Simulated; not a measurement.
Reactions of C2H6S2, SMILES `CCSS`.

Calculated with an electronic-structure code (gas phase, PBE0-D4/def2-TZVP geometries, no zero-point term in ΔE). CCSD(T)/CBS adds triple-zeta CCSD(T) − MP2 to the extrapolated MP2 energy (def2 sets, frozen cores). This one scheme is used for every species, atoms too. DFT in def2-TZVPP. B3LYP here is the variant with VWN-RPA as its local correlation; programs differ in this. Open shells (•) are unrestricted, without spin–orbit coupling. Spin–orbit coupling would lower the free atoms: a little for C, S. Bonds to Ge are less sure, by a few kJ/mol each and by 10 to 20 or more in all where they break to atoms, as the def2 sets lack core-valence functions. Scalar relativity is left out up to krypton. Each species was taken in one conformer, which may not be the lowest.

```
                                           reaction  CCSD(T)/CBS(def2) (kJ/mol)
            `CCSS` + `C[SiH3]` → `[SiH3]CCSS` + CH₄                           2
                    `CCSS` + `CBO` → `CBOCC` + `SS`                          48
                 `CCSS` → `[CH2]` (triplet) + `CSS`                         442
                        `CCSS` + H–F → `FCSS` + CH₄                          47
 `CCSS` + `[OH][AlH][Cl]` → `C[O][AlH][Cl]` + `CSS`                          67
                     `CCSS` + CH₃SH → `CCCS` + `SS`                           ?
                        `CCSS` → 2 C• + 6 H• + 2 S•                        3488
`CCSS` + `O[SiH2][GeH3]` → `CO[SiH2][GeH3]` + `CSS`                           ?
```

Fill in the missing values. (Estimate.)

Computed: `CCSS` + CH₃SH → `CCCS` + `SS`: +5.2 kJ/mol; `CCSS` + `O[SiH2][GeH3]` → `CO[SiH2][GeH3]` + `CSS`: +61.3 kJ/mol.

Largest T1 diagnostic: 0.012, for `CBO`.

Wall times of runs on species here (2 to 14 atoms): PBE0-D4/def2-TZVPP single point (17 runs), 0.15 to 7 s each; PBE0-D4/def2-TZVP relaxation (17 runs), 0.76 to 57 s each; CCSD(T)/def2-TZVPP single point (17 runs), 0.25 s to 6.3 min each; PBE0-D4/def2-TZVP vibrational analysis (15 runs), 1.2 s to 5 min each. They ran on 2 to 4 threads of various AMD EPYC, Arm Neoverse and Intel Xeon processors (where recorded). Some hosts were shared, and the program was a development build.
